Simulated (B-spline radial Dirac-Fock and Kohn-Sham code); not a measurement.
# Magnetic form factor of the 4d shell of Po⁴²⁺

System: polonium as Po⁴²⁺ in the configuration [Kr] 4d6.

Input file task.json (cfg lists n, l and occupation; rrms is the nuclear radius in fm):

```json
{"items": [{
  "Z": 84,
  "q": 42,
  "cfg": [[1, 0, 2], [2, 0, 2], [2, 1, 6], [3, 0, 2], [3, 1, 6], [3, 2, 10], [4, 0, 2], [4, 1, 6], [4, 2, 6]],
  "A": 209,
  "rrms": 5.5628,
  "do": ["scatter"],
  "s": [0.0, 0.05, 0.1, 0.15, 0.2, 0.25, 0.3, 0.35, 0.4, 0.45, 0.5, 0.6, 0.7, 0.8, 0.9, 1.0, 1.1, 1.2, 1.4, 1.6, 1.8, 2.0, 2.5, 3.0, 3.5, 4.0, 5.0, 6.0],
  "pz": [0, 0.1, 0.2, 0.3, 0.4, 0.5, 0.6, 0.8, 1.0, 1.2, 1.4, 1.6, 1.8, 2.0, 2.5, 3.0, 4.0, 5.0, 7.0, 10.0, 15.0, 20.0, 30.0, 40.0, 60.0, 100.0],
  "hv_scatter": [2000, 17479.3, 20000, 30000, 50000, 100000, 200000, 1000000]
}]}
```

Run with: `python xray_run.py task.json out`

Calculated with a radial finite-basis atomic code, using configuration-average Dirac-Fock orbitals. ⟨j_K⟩ is the integral of the 4d radial density with the spherical Bessel function j_K(4πsr), s = sin θ/λ.

```tsv
s (Å⁻¹)	⟨j0⟩	⟨j2⟩	⟨j4⟩
0	1.0000	0.0000	0.0000
0.05	0.9973	0.0011	0.0000
0.1	0.9893	0.0043	0.0000
0.15	0.9761	0.0095	0.0000
0.2	0.9579	0.0167	0.0001
0.25	0.9349	0.0257	0.0002
0.3	0.9075	0.0363	0.0005
0.35	0.8759	0.0484	0.0009
0.4	0.8407	0.0617	0.0015
0.45	0.8023	0.0758	0.0023
0.5	0.7612	0.0907	0.0035
0.6	0.6729	0.1213	0.0068
0.7	0.5799	0.1514	0.0117
0.8	0.4862	0.1789	0.0184
0.9	0.3956	0.2022	0.0269
1	0.3110	0.2199	0.0370
1.1	0.2349	0.2313	0.0484
1.2	0.1689	0.2362	0.0606
1.4	0.0700	0.2271	0.0856
1.6	0.0135	0.1978	0.1075
```

Radial moments of the shell: ⟨r²⟩ = 0.1455, ⟨r⁴⟩ = 0.03097, ⟨r⁶⟩ = 0.008685 in powers of bohr.
